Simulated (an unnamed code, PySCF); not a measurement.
Species: GaH, net charge 0, triplet state. 
Geometry from a B3LYP-D3(BJ)/def2-TZVP (unnamed code) optimisation:
```xyz
2

Ga     0.0000     0.0000    -0.0508
H      0.0000     0.0000     1.5741
```
Charge 0, spin multiplicity 3.

Property: vertical ionisation energy (to the doublet state of charge +1; each state is the SCF solution reached for its spin), in eV. Cores are frozen in MP2, double hybrids, RPA and coupled cluster. Open shells: UHF or UKS. Spin-orbit coupling is left out. Frozen are the shells of the preceding noble gas and the d and f shells that filled before the atom's block. Non-relativistic. Basis-set limits of correlation are two-point, X^-3; Hartree-Fock from the larger set.

```json
[
 {"level": "PBE/def2-TZVPD", "program": "unnamed code", "vertical ionisation energy (eV)": "6.33", "minus last row": "0.00"},
 {"level": "BHLYP/def2-TZVPD", "program": "unnamed code", "vertical ionisation energy (eV)": "6.19", "minus last row": "-0.14"},
 {"level": "MP2/def2-TZVPPD", "program": "unnamed code", "vertical ionisation energy (eV)": "6.23", "minus last row": "-0.10"},
 {"level": "MP2/def2-QZVPPD", "program": "unnamed code", "vertical ionisation energy (eV)": "6.26", "minus last row": "-0.07"},
 {"level": "CCSD/def2-TZVPPD", "program": "unnamed code", "vertical ionisation energy (eV)": "6.26", "minus last row": "-0.07"},
 {"level": "CCSD/CBS(aug-cc-pVTZ,aug-cc-pVQZ)", "program": "unnamed code", "vertical ionisation energy (eV)": "6.30", "minus last row": "-0.03"},
 {"level": "CCSD(T)/CBS(aug-cc-pVTZ,aug-cc-pVQZ)", "program": "unnamed code", "vertical ionisation energy (eV)": "6.33", "minus last row": "0.00"}
]
```

For comparison, minus the highest occupied orbital energy (PySCF): 4.14 eV at PBE0/def2-TZVPD, 3.67 eV at TPSSh/def2-TZVPD, 6.38 eV at HF/def2-TZVPD.
